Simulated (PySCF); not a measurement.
Two structures of CH3BClF, closed shell, reached by relaxing down either side of one saddle point (PBE0-D4/def2-TZVP). Energies are electronic, without zero-point energy. PySCF 2.14 with density fitting (its default auxiliary sets; JK sets also for MP2 and CCSD(T)); basis: def2-TZVPP and def2-QZVPP; cores frozen in the correlated methods. Extrapolation: Hartree–Fock as exp(−7.88 √X), correlation as X^−2.97. First:

B1  (0.389, -0.157, 0.694)
F2  (0.382, -1.356, 1.248)
C3  (-0.370, 0.100, -0.636)
H4  (0.068, -0.521, -1.425)
Cl5  (1.301, 1.085, 1.541)
H6  (-0.347, 1.139, -0.958)
H7  (-1.410, -0.224, -0.539)
(Å)

Second:

```json
{"atom": "B1", "x (Å)": "0.3155", "y (Å)": "0.9810", "z (Å)": "0.3645"}
{"atom": "F2", "x (Å)": "0.6689", "y (Å)": "-2.1645", "z (Å)": "0.1746"}
{"atom": "C3", "x (Å)": "-0.6463", "y (Å)": "0.3838", "z (Å)": "-0.4311"}
{"atom": "H4", "x (Å)": "0.2800", "y (Å)": "-1.3215", "z (Å)": "0.0067"}
{"atom": "Cl5", "x (Å)": "1.4969", "y (Å)": "1.6544", "z (Å)": "1.3325"}
{"atom": "H6", "x (Å)": "-0.5305", "y (Å)": "0.3056", "z (Å)": "-1.5074"}
{"atom": "H7", "x (Å)": "-1.6143", "y (Å)": "0.0915", "z (Å)": "-0.0369"}
```

(1) Which bonds change from the first to the second?

(2) Give the saddle point's structure and its height above each. (Judge from chemistry; the value comes from the calculation.)

No T1 diagnostic of these runs exceeds 0.013. The start structure is not quite a true minimum (one mode of 45i cm⁻¹).

Answers

(1) CH₃BClF ([CH3][B]([F])[Cl]) → CH₂BCl ([CH2][B][Cl]) + HF; bonds formed: F2–H4; bonds broken: B1–F2, C3–H4.

(2) By the calculation: 92.32 kcal/mol above the first and 11.90 kcal/mol above the second (CCSD(T) at an estimated basis limit (MP2 extrapolated from triple and quadruple zeta, plus CCSD(T) − MP2 in triple zeta)).
B1  (0.357, 0.252, 0.538)
F2  (0.438, -1.470, 0.610)
C3  (-0.568, 0.401, -0.528)
H4  (0.207, -1.144, -0.339)
Cl5  (1.573, 0.928, 1.533)
H6  (-0.603, 1.307, -1.122)
H7  (-1.404, -0.274, -0.692)
(Å)

Labels in which every atom is bracketed show which atoms are joined, not bond orders.

For scale, one of the runs: CCSD(T)/def2-TZVPP, 177 basis functions, launched by `OMP_NUM_THREADS=4 python run.py`. Hardware: 4 CPU threads of an Arm Neoverse V2, shared host. Wall time 3.6 min; peak host memory 1.8 GiB.
